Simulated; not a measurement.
Consider the formal exchange of groups at a Ge–N bond: `C=[N][GeH2][NH2]` + `C=C(F)C(=N)O` → `N=[C](O)[GeH2][NH2]` + `C=NC(=C)F`.

Computed with an electronic-structure code on PBE0-D4/def2-TZVP structures; ΔE is electronic, products minus reactants. CCSD(T)/CBS adds triple-zeta CCSD(T) − MP2 to the extrapolated MP2 energy (def2 sets, frozen cores). Functionals use def2-TZVPP. B3LYP here is the variant with VWN-RPA as its local correlation; programs differ in this. For Ge outer-core shells are correlated without core-valence functions, which leaves a few kJ/mol of doubt a bond. Scalar relativity is left out up to krypton. One conformer a species, not always the lowest.

CCSD(T)/CBS gives +15.0 kJ/mol.

(1) Another level gave +2.8 kJ/mol. Which?
A. PBE/def2-TZVPP
B. CCSD/def2-TZVPP
C. HF/def2-TZVPP
D. B3LYP/def2-TZVPP

Largest T1 diagnostic among the species: 0.014.

Results:

(1) A. PBE 2.8, CCSD/def2-TZVPP 17.2, B3LYP 8.1, HF/def2-TZVPP 21.5 kJ/mol.

In def2-TZVPP, CCSD(T) changes the Hartree–Fock value by −5.9 kJ/mol (the triples alone add −1.6 kJ/mol) and MP2 changes it by −3.1 kJ/mol. From PBE to PBE0 (25 % exact exchange), in def2-TZVPP and without D4, ΔE moves by +4.9 kJ/mol.

CCSD(T)/CBS has its own doubt, a few kJ/mol and more with outer-core shells, so smaller differences from it don't rank the levels.

Wall-clock times of runs on species here (9 to 11 atoms): PBE0-D4/def2-TZVPP single point (4 runs), 2 to 4.5 s each on 2 to 4 threads; PBE0-D4/def2-TZVP vibrational analysis, 3.1 min on 2 threads. They ran on various Arm Neoverse and Intel Xeon processors. The hosts were shared, so the times are rough. The program was a development build.
